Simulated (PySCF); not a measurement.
The PySCF input:
```python
from pyscf import gto, scf, dft, solvent

mol = gto.M(
    atom='''
O     0.022172   -0.706372   -0.008918
C    -0.001910    0.703791    0.009063
C     1.319408   -1.235776   -0.004276
C    -1.449207    1.167504    0.002248
H     0.515371    1.075025    0.908962
H     0.531117    1.097999   -0.871671
H     1.215575   -2.318745   -0.019167
H     1.887160   -0.910900   -0.886220
H     1.871403   -0.933890    0.895656
H    -1.949854    0.799068   -0.888595
H    -1.965443    0.776323    0.874298
H    -1.492447    2.252984    0.015870
''',
    basis='6-31g*',
    charge=0,
    spin=0,
    verbose=4,
)

mf = dft.RKS(mol)
mf.xc = 'pbe'
mf = mf.PCM()
mf.with_solvent.method = 'SS(V)PE'
mf.with_solvent.eps = 7.4257
mf.kernel()
```

Task: Predict the Mulliken (on the basis functions themselves) charges in atom order from PBE/6-31G*, SS(V)PE(tetrahydrofuran) run with PySCF.

Result: O1 -0.43, C2 -0.06, C3 -0.26, C4 -0.52, H5 0.14, H6 0.14, H7 0.18, H8 0.15, H9 0.15, H10 0.17, H11 0.17, H12 0.17

Task: Predict the HOMO energy from PBE/6-31G*, SS(V)PE(tetrahydrofuran).

Result: -5.39 eV

Task: What is the computed number of basis functions (PBE/6-31G*, SS(V)PE(tetrahydrofuran))?

Result: 72

Task: What is the computed total energy (PBE/6-31G*, SS(V)PE(tetrahydrofuran))?

Result: -194.080533 Ha

Task: Give the HOMO-LUMO gap at the level PBE/6-31G*, SS(V)PE(tetrahydrofuran).

Result: 7.39 eV

Task: Give the nuclear repulsion energy at the level PBE/6-31G*, SS(V)PE(tetrahydrofuran).

Result: 133.8625 Eh
